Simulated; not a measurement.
The cluster Ge₅C. Total charge 0; triplet. Geometry PBE-D4/def2-SVP, that of the neutral singlet; atoms count from 1.

```xyz
6

Ge    1.502   -0.587   -1.083
Ge   -0.068   -1.760    0.828
Ge    0.441    1.848   -0.423
Ge   -1.082   -0.255   -1.176
Ge   -1.335    0.627    1.265
C     0.543    0.128    0.590
```

At PBE0-D4/def2-TZVP a singlet of charge 0 lies 2.50 eV below the triplet at the same geometry. The structure comes from a short search, and lower isomers may exist.

(1) Estimate the Mulliken populations from the PBE0/def2-TZVP orbitals of the program.

(2) Where does the spin sit?

(3) And the Mayer bond orders between bonded heavy atoms (over 0.3)?

Answers

(1) 
```csv
atom,charge (e),spin (α − β)
Ge1,0.00,0.90
Ge2,0.17,-0.07
Ge3,0.17,-0.07
Ge4,-0.01,0.38
Ge5,0.00,0.90
C6,-0.31,-0.04
```
Mulliken values and Mayer orders depend strongly on the basis.

(2) Summed by element: Ge 2.04, C -0.04, of 2 unpaired in all. Largest on single atoms: Ge5 0.90, Ge1 0.90, Ge4 0.38.

(3) Ge1–Ge2 0.41 (2.74 Å); Ge1–Ge3 0.41 (2.74 Å); Ge1–Ge4 0.53 (2.61 Å); Ge1–C6 0.67 (2.06 Å); Ge2–Ge4 0.59 (2.70 Å); Ge2–Ge5 0.41 (2.74 Å); Ge2–C6 0.81 (2.00 Å); Ge3–Ge4 0.59 (2.70 Å); Ge3–Ge5 0.41 (2.74 Å); Ge3–C6 0.81 (2.00 Å); Ge4–Ge5 0.53 (2.61 Å); Ge5–C6 0.67 (2.06 Å). Values over 0.3 also appear between atoms too far apart for a bond (Ge1–Ge5 0.38 at 3.88 Å; Ge2–Ge3 0.38 at 3.85 Å; Ge4–C6 0.47 at 2.43 Å); they arise where an orbital or an unpaired electron spreads over both atoms.
